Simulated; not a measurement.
All-electron calculation, Dirac Kohn-Sham, BLYP, spin-unpolarised, spherical densities, point nucleus; open shells fill j = l - 1/2 first. Program: a radial shooting solver on a logarithmic mesh with Libxc functionals. Each species is in its NIST ground configuration. Rank K4+, Fr4+, Cs4+, Rb4+ by mean radius of the outermost orbital (bohr), largest first.

Answer. Fr4+ 2.08, Cs4+ 1.88, Rb4+ 1.53, K4+ 1.24.

Timing: 8 timed runs behind this took 0.03 to 0.1 s of wall time each (median 0.07 s), on one thread (processor not recorded).
